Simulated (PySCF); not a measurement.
Electronic absorption of C6H3NO2

Compound: C6H3NO2.
SMILES: `C(c1c(occc1)=O)#N`

Theory: TDDFT CAM-B3LYP/def2-SVPD, vertical, gas phase, core orbitals frozen in the response in PySCF 2.14.0, density-fitted response routines. Geometry: GFN2-xTB; no solvent, vibrations or thermal averaging.

Task: Predict the UV-vis stick spectrum at this level.

Result: 

```tsv
state	E (eV)	E (kJ/mol)	λ (nm)	f	symmetry	main configurations (H = HOMO, L = LUMO)
S1	4.27	412	290.3	0.215	A′	H→L (97%)
S2	5.00	482	248.0	0.0001	–	H-1→L (86%), H-1→L+1 (11%)
S3	6.10	589	203.1	0.077	A′	H→L+1 (67%), H-2→L (27%)
S4	6.11	590	202.9	0.0003	–	H-3→L (49%), H-1→L+1 (38%)
S5	6.28	606	197.5	0.0000	–	H-3→L (42%), H-1→L+1 (40%)
S6	6.65	642	186.3	0.199	A′	H-2→L (66%), H→L+1 (26%)
S7	6.78	654	182.8	0.0076	A″	H→L+2 (88%)
S8	6.96	672	178.0	0.0016	–	H→L+5 (39%), H→L+4 (23%), H→L+3 (12%)
```

Triplets (Tamm–Dancoff): T1 2.65 eV, H→L (95%); T2 4.59 eV, H→L+1 (69%), H-2→L (14%), H-5→L (8%); T3 4.70 eV, H-1→L (74%), H-1→L+1 (21%).

The lowest singlet lies at 4.27 eV (290 nm, ultraviolet) and is strong; its leading configuration is HOMO→LUMO (97%). The lowest level is also the most intense of those listed (f = 0.215). S3/S4 lie within about 0.01 eV of each other. Löwdin shares by element: HOMO carbon 48% or more, oxygen 15% or more (atoms not listed hold the other 36%); LUMO carbon 58% or more, oxygen 10% or more (atoms not listed hold the other 32%). The oscillator strengths of these states sum to 0.502; summed over the whole spectrum of an exact calculation they would give the number of electrons, 62 (Thomas–Reiche–Kuhn). Of the 8 states listed, 3 reach f = 0.01 and 3 stay under 0.0005. Weighted by f, the mean energy of these states is 5.55 eV. No computed singlet lies in the visible range (380 to 750 nm); the lowest, at 290 nm, stands 1.01 eV above its violet end (3.26 eV); a Tamm–Dancoff triplet lies at 468 nm, without intensity as long as spin–orbit coupling is left out. Symmetry labels in Cs follow from the direction of the transition dipole and are given only for states with f of 0.002 or more. Only the lowest 8 singlets were computed, as vertical energies without vibronic structure.

The TDDFT CAM-B3LYP/def2-SVPD run behind this (12 atoms in its input) needed 36 s of wall time on one thread (processor not recorded).
